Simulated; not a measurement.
Basis sets compared for AlMe2(OH) (C2H7AlO). Charge 0, multiplicity 1. Geometry PBE-D4/def2-SVP. The program on 2 threads of Arm Neoverse V1 on a shared host; times are rough, and most runs start from earlier orbitals.

```tsv
atom	x (Å)	y (Å)	z (Å)
Al1	0.332	-0.001	0.167
C2	-0.544	1.732	-0.122
C3	-0.436	-1.729	-0.365
O4	1.843	-0.007	0.920
H5	-1.590	1.635	-0.479
H6	0.010	2.329	-0.880
H7	-0.554	2.341	0.807
H8	-0.687	-2.338	0.531
H9	0.289	-2.329	-0.956
H10	-1.363	-1.625	-0.966
H11	2.700	-0.009	1.343
```

Binding counts from free atoms (Al doublet, C triplet, O triplet, H doublet) in the same basis, without a counterpoise term.

```json
{"level": "PBE-D4/def2-SVP", "functions": "95", "energy (Eh)": "-397.6126", "HOMO (eV)": "-5.84", "LUMO (eV)": "-0.48", "binding per atom (eV)": "3.87", "wall time": "1.1 s"}
{"level": "PBE0-D4/def2-SVP", "functions": "95", "energy (Eh)": "-397.6570", "HOMO (eV)": "-7.23", "LUMO (eV)": "0.30", "binding per atom (eV)": "3.82", "wall time": "1.4 s"}
```

(1) Estimate the rows for PBE-D4/def2-TZVP (with forces), PBE0-D4/def2-TZVP.

Answers

(1) 
```json
{"level": "PBE-D4/def2-TZVP (with forces)", "functions": "172", "energy (Eh)": "-397.8851", "HOMO (eV)": "-6.04", "LUMO (eV)": "-0.68", "binding per atom (eV)": "3.86", "wall time": "2.6 s"}
{"level": "PBE0-D4/def2-TZVP", "functions": "172", "energy (Eh)": "-397.9235", "HOMO (eV)": "-7.36", "LUMO (eV)": "0.11", "binding per atom (eV)": "3.80", "wall time": "2.8 s"}
```
